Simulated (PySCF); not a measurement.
B(H)3(NH3) (BH6N), SMILES B.N (of its parts, which are bonded in the computed structure), neutral, multiplicity 1. Atoms are numbered in the order given.

```xyz
8

B      0.0000     0.0000     0.9252
H      0.0000    -1.1695     1.2391
H      1.0128     0.5847     1.2391
H     -1.0128     0.5847     1.2391
N      0.0000     0.0000    -0.7249
H     -0.8213    -0.4742    -1.0898
H      0.8213    -0.4742    -1.0898
H      0.0000     0.9484    -1.0898
```

The structure is a stationary point at r2SCAN-D4/def2-TZVP.

Method: TDDFT-M06-2X/def2-TZVPD in PySCF.

Vertical excitations; the highest root listed may be one member of a degenerate set.  State labels are in the subgroup Cs.

Task: List the lowest excited states. (The exact figures need the calculation; the answer reports its results.)

Result: 
```csv
state,symmetry,energy (eV),λ (nm),f,main pairs
S1,A",6.41,193,0.009,HOMO→LUMO (degenerate set)
S2,A',6.41,193,0.009,HOMO−1→LUMO (degenerate set)
S3,A",8.01,155,0.061,HOMO→LUMO+1 (degenerate set)
S4,A',8.01,155,0.061,HOMO−1→LUMO+1 (degenerate set)
S5,A",8.11,153,0.000,"HOMO→LUMO+2 47 %, HOMO−1→LUMO+3 47 %"
S6,A',8.21,151,0.000,"HOMO→LUMO+3, HOMO−1→LUMO+2 (degenerate set)"
S7,A",8.21,151,0.000,"HOMO−1→LUMO+3, HOMO→LUMO+2 (degenerate set)"
S8,A',8.28,150,0.000,"HOMO−1→LUMO+2 46 %, HOMO→LUMO+3 46 %, HOMO−2→LUMO 7 %"
S9,A',8.61,144,0.101,HOMO−2→LUMO 86 %
S10,A",9.10,136,0.000,"HOMO→LUMO+4 46 %, HOMO−1→LUMO+5 46 %"
T1,A",6.37,195,0,HOMO→LUMO (degenerate set)
T2,A',6.37,195,0,HOMO−1→LUMO (degenerate set)
T3,A",7.88,157,0,HOMO→LUMO+1 (degenerate set)
T4,A',7.88,157,0,HOMO−1→LUMO+1 (degenerate set)
```
Triplets are in the Tamm–Dancoff approximation, which puts them higher than full response would, so one can lie above its singlet here.
